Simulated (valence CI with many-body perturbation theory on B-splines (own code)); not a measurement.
# At34+: M1 decay

Computed by valence CI with perturbative core correlation (CI+MBPT): five valence electrons over a frozen Dirac-Fock core [Kr] 4d10, a basis of 7 s, 7 p, 7 d, 7 f, 4 g, 2 h functions for each j, with the one-electron correlation potential Σ1, the two-electron term Σ2, the three-electron term Σ3, Breit, model QED; selected CI, second order for the rest, scaled by the run's own slope (own B-spline code, finite nucleus).

The last digits are not significant, and no measured levels were compared; by estimate large intervals hold to a few tenths of a per cent, small ones and those within an open d or f shell to about a per cent. Among the levels kept, up to 960 cm⁻¹ of a level comes from second order outside the variational space, and about a tenth of that is noise between levels of different J, which matters for small intervals. Only levels of the ground parity were solved; by the run's estimate the other parity begins above the list, which can be wrong where configurations are misplaced.

Lines 51 to 100 of 120 in falling wavelength, among levels below 490080 cm⁻¹, chosen from the decays that carry over 1 % of a level's rate. Wavelengths and rates use the calculated energies. S is in atomic units (e²a₀⁴ for E2 and M2, e²a₀⁶ for E3), for M1 in squared Bohr magnetons. Weak lines are less certain than strong ones. Lines between different terms over intervals too small for the method are left out, as are lines whose strength nearly cancels. Where a level lies close to another of its J and parity, the split of strength between their lines is uncertain.

Levels are named by their leading jj configuration (3d3/2^4 stands for four electrons in 3d with j = 3/2), which in mixed levels can hold well under half, so a name can repeat and another be missing. Letters in brackets count levels of one name in rising energy.

```csv
λ vac (Å),Upper,Lower,Type,A (s⁻¹),S (a.u.)
2166,(4f5/2^3 4f7/2^2) J=13/2 [b],(4f5/2^4 4f7/2) J=11/2 [b],M1,4.03e+02,2.13e+00
2145,(4f5/2^3 4f7/2^2) J=13/2 [c],(4f5/2^3 4f7/2^2) J=15/2 [a],M1,1.44e+02,7.38e-01
2015,(4f5/2^4 4f7/2) J=11/2 [b],(4f5/2^4 4f7/2) J=9/2 [a],M1,1.03e+03,3.77e+00
1954,(4f5/2^3 4f7/2^2) J=13/2 [c],(4f5/2^4 4f7/2) J=11/2 [b],M1,8.04e+01,3.11e-01
1925,(4f5/2^3 4f7/2^2) J=5/2 [c],(4f5/2^3 4f7/2^2) J=5/2 [a],M1,5.05e+02,8.01e-01
1905,(4f5/2^3 4f7/2^2) J=9/2 [b],(4f5/2^4 4f7/2) J=9/2 [b],M1,2.21e+02,5.66e-01
1897,(4f5/2^4 4f7/2) J=5/2,(4f5/2^5) J=5/2,M1,3.49e+03,5.31e+00
1891,(4f5/2^3 4f7/2^2) J=5/2 [a],(4f5/2^4 4f7/2) J=3/2 [a],M1,3.43e+03,5.17e+00
1887,(4f5/2^3 4f7/2^2) J=9/2 [c],(4f5/2^4 4f7/2) J=9/2 [b],M1,1.45e+03,3.62e+00
1870,(4f5/2^3 4f7/2^2) J=9/2 [a],(4f5/2^4 4f7/2) J=9/2 [a],M1,1.37e+03,3.33e+00
1803,(4f5/2^3 4f7/2^2) J=7/2 [a],(4f5/2^4 4f7/2) J=7/2 [b],M1,1.89e+03,3.29e+00
1770,(4f5/2^3 4f7/2^2) J=5/2 [d],(4f5/2^3 4f7/2^2) J=5/2 [a],M1,1.90e+02,2.34e-01
1748,(4f5/2^4 4f7/2) J=3/2 [a],(4f5/2^5) J=5/2,M1,1.87e+03,1.48e+00
1743,(4f5/2^3 4f7/2^2) J=5/2 [a],(4f5/2^4 4f7/2) J=5/2,M1,9.86e+02,1.16e+00
1726,(4f5/2^3 4f7/2^2) J=17/2 [a],(4f5/2^4 4f7/2) J=15/2,M1,3.30e+03,1.13e+01
1719,(4f5/2^3 4f7/2^2) J=11/2 [b],(4f5/2^4 4f7/2) J=9/2 [b],M1,7.91e+02,1.79e+00
1698,(4f5/2^3 4f7/2^2) J=3/2 [a],(4f5/2^4 4f7/2) J=1/2,M1,4.97e+03,3.60e+00
1690,(4f5/2^3 4f7/2^2) J=11/2 [a],(4f5/2^4 4f7/2) J=9/2 [a],M1,2.65e+03,5.69e+00
1674,(4f5/2^4 4f7/2) J=9/2 [b],(4f5/2^4 4f7/2) J=7/2 [a],M1,3.67e+02,6.37e-01
1575,(4f5/2^3 4f7/2^2) J=7/2 [b],(4f5/2^4 4f7/2) J=7/2 [b],M1,3.04e+02,3.53e-01
1549,(4f5/2^3 4f7/2^2) J=5/2 [b],(4f5/2^4 4f7/2) J=3/2 [a],M1,1.12e+02,9.24e-02
1526,(4f5/2^3 4f7/2^2) J=3/2 [a],(4f5/2^4 4f7/2) J=3/2 [a],M1,2.37e+03,1.25e+00
1520,(4f5/2^3 4f7/2^2) J=15/2 [b],(4f5/2^4 4f7/2) J=13/2,M1,1.82e+03,3.78e+00
1448,(4f5/2^3 4f7/2^2) J=5/2 [b],(4f5/2^4 4f7/2) J=5/2,M1,6.93e+03,4.68e+00
1442,(4f5/2^3 4f7/2^2) J=5/2 [a],(4f5/2^4 4f7/2) J=7/2 [a],M1,3.13e+03,2.09e+00
1428,(4f5/2^3 4f7/2^2) J=3/2 [a],(4f5/2^4 4f7/2) J=5/2,M1,3.46e+02,1.49e-01
1421,(4f5/2^3 4f7/2^2) J=9/2 [b],(4f5/2^4 4f7/2) J=7/2 [b],M1,6.33e+02,6.74e-01
1412,(4f5/2^3 4f7/2^2) J=9/2 [c],(4f5/2^4 4f7/2) J=7/2 [b],M1,3.20e+03,3.34e+00
1404,(4f5/2^3 4f7/2^2) J=1/2 [a],(4f5/2^4 4f7/2) J=1/2,M1,1.44e+03,2.97e-01
1401,(4f5/2^3 4f7/2^2) J=11/2 [b],(4f5/2^4 4f7/2) J=13/2,M1,3.49e+02,4.26e-01
1395,(4f5/2^3 4f7/2^2) J=7/2 [a],(4f5/2^4 4f7/2) J=9/2 [a],M1,2.34e+03,1.88e+00
1377,(4f5/2^3 4f7/2^2) J=9/2 [b],(4f5/2^4 4f7/2) J=11/2 [a],M1,7.80e+02,7.54e-01
1368,(4f5/2^3 4f7/2^2) J=9/2 [c],(4f5/2^4 4f7/2) J=11/2 [a],M1,1.48e+02,1.41e-01
1364,(4f5/2^4 4f7/2) J=3/2 [b],(4f5/2^4 4f7/2) J=1/2,M1,2.81e+01,1.06e-02
1285,(4f5/2^3 4f7/2^2) J=1/2 [a],(4f5/2^4 4f7/2) J=3/2 [a],M1,6.69e+03,1.05e+00
1277,(4f5/2^3 4f7/2^2) J=11/2 [b],(4f5/2^4 4f7/2) J=11/2 [a],M1,5.15e+02,4.77e-01
1263,(4f5/2^3 4f7/2^2) J=9/2 [a],(4f5/2^4 4f7/2) J=7/2 [a],M1,7.59e+03,5.67e+00
1260,(4f5/2^3 4f7/2^2) J=5/2 [c],(4f5/2^4 4f7/2) J=7/2 [b],M1,3.40e+03,1.51e+00
1255,(4f5/2^3 4f7/2^2) J=7/2 [b],(4f5/2^4 4f7/2) J=9/2 [a],M1,1.81e+03,1.06e+00
1251,(4f5/2^4 4f7/2) J=3/2 [b],(4f5/2^4 4f7/2) J=3/2 [a],M1,1.10e+03,3.19e-01
1251,(4f5/2^3 4f7/2^2) J=13/2 [c],(4f5/2^4 4f7/2) J=13/2,M1,4.71e+02,4.79e-01
1234,(4f5/2^3 4f7/2^2) J=5/2 [b],(4f5/2^4 4f7/2) J=7/2 [a],M1,1.25e+03,5.21e-01
1222,(4f5/2^3 4f7/2^2) J=13/2 [b],(4f5/2^4 4f7/2) J=11/2 [a],M1,8.28e+02,7.84e-01
1210,(4f5/2^4 4f7/2) J=7/2 [b],(4f5/2^5) J=5/2,M1,1.64e+02,8.62e-02
1208,(4f5/2^3 4f7/2^2) J=13/2 [b],(4f5/2^4 4f7/2) J=15/2,M1,1.54e+02,1.41e-01
1191,(4f5/2^3 4f7/2^2) J=17/2 [b],(4f5/2^4 4f7/2) J=15/2,M1,2.41e+00,2.72e-03
1185,(4f5/2^4 4f7/2) J=3/2 [b],(4f5/2^4 4f7/2) J=5/2,M1,1.91e+02,4.72e-02
1171,(4f5/2^3 4f7/2^2) J=7/2 [a],(4f5/2^4 4f7/2) J=5/2,M1,5.62e+02,2.68e-01
1155,(4f5/2^3 4f7/2^2) J=9/2 [b],(4f5/2^4 4f7/2) J=9/2 [a],M1,1.00e+02,5.72e-02
1151,(4f5/2^3 4f7/2^2) J=13/2 [c],(4f5/2^4 4f7/2) J=11/2 [a],M1,1.05e+02,8.35e-02
```

Time and hardware: the calculation behind this took 6.6 min (wall time) on one thread of Intel Xeon at 2.3 GHz. The host was shared with other jobs.
